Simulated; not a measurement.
The numbers below are computed, except where a source is named.
Correlation energies from several functionals, in hartree. Species: Ne [Ne]; Rf4+ [Rn] 5f14; Au+ [Xe] 4f14 5d10; Ga3+ [Ar] 3d10. Level of theory: non-relativistic Kohn-Sham, exchange-only LDA, spin-polarised, spherical densities, point nucleus (a radial shooting solver on a logarithmic mesh with Libxc functionals). Every spin shell is full or empty, so the densities are truly spherical. Functionals are evaluated on that one density, not self-consistently.

[
 {"functional": "PW92", "Ne": "-0.73854", "Rf4+": "-11.042", "Au+": "-8.1702", "Ga3+": "-2.6230"},
 {"functional": "VWN5", "Ne": "-0.74209", "Rf4+": "-11.085", "Au+": "-8.2036", "Ga3+": "-2.6356"},
 {"functional": "PZ", "Ne": "-0.73593", "Rf4+": "-11.056", "Au+": "-8.1764", "Ga3+": "-2.6188"},
 {"functional": "Wigner", "Ne": "-0.51439", "Rf4+": "-5.4700", "Au+": "-4.2337", "Ga3+": "-1.5076"},
 {"functional": "PBEsol", "Ne": "-0.40698", "Rf4+": "-7.3962", "Au+": "-5.3836", "Ga3+": "-1.5816"},
 {"functional": "LYP", "Ne": "-0.38242", "Rf4+": "-5.6488", "Au+": "-4.2616", "Ga3+": "-1.3894"},
 {"functional": "P86", "Ne": "-0.38368", "Rf4+": "-7.4358", "Au+": "-5.4003", "Ga3+": "-1.5663"},
 {"functional": "AM05", "Ne": "-0.66351", "Rf4+": "-10.469", "Au+": "-7.6986", "Ga3+": "-2.4205"},
 {"functional": "OP (B88)", "Ne": "-0.37635", "Rf4+": "-5.5856", "Au+": "-4.1825", "Ga3+": "-1.3558"},
 {"functional": "TPSS", "Ne": "-0.34881", "Rf4+": "-6.6471", "Au+": "-4.8089", "Ga3+": "-1.3869"},
 {"functional": "revTPSS", "Ne": "-0.35976", "Rf4+": "-6.6902", "Au+": "-4.8487", "Ga3+": "-1.4059"},
 {"functional": "r2SCAN", "Ne": "-0.34572", "Rf4+": "-6.7079", "Au+": "-4.8589", "Ga3+": "-1.3914"},
 {"functional": "B95", "Ne": "-0.38630", "Rf4+": "-8.3538", "Au+": "-5.9625", "Ga3+": "-1.6690"},
 {"functional": "Tao-Mo", "Ne": "-0.30963", "Rf4+": "-6.5349", "Au+": "-4.7038", "Ga3+": "-1.3215"}
]

Time and hardware: 4 timed runs behind this needed 0.1 to 0.32 s of wall time each, on one thread (processor not recorded).
